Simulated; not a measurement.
Problem. Coulomb parameter of the 4d shell of the technetium ion Tc3+ in the model configuration [Kr] 4d3 5p1, as a second difference U = [E(n + 0.5) + E(n - 0.5) - 2 E(n)] / (0.5)^2 with all orbitals relaxed. "Bare": the charge of the atom changes with n. "Screened": the 5p shell takes up the change at fixed total charge, which measures U(4d,4d) + U(5p,5p) - 2 U(4d,5p). All-electron calculation, scalar-relativistic Kohn-Sham, r2SCAN, spin-unpolarised, spherical densities, finite nucleus; meta-GGA in the generalised Kohn-Sham scheme; Fermi nuclear charge, rms radius 4.4112 fm. Program: a radial shooting solver on a logarithmic mesh with Libxc functionals. Estimate both.

Solution. U(bare) = 13.541 eV, U(screened by 5p) = 2.330 eV, against the Slater integral F0(4d,4d) = 16.829 eV with frozen orbitals.

Cost: 5 timed runs behind this needed 0.13 to 0.14 s of wall time each (median 0.14 s), on one thread (processor not recorded).
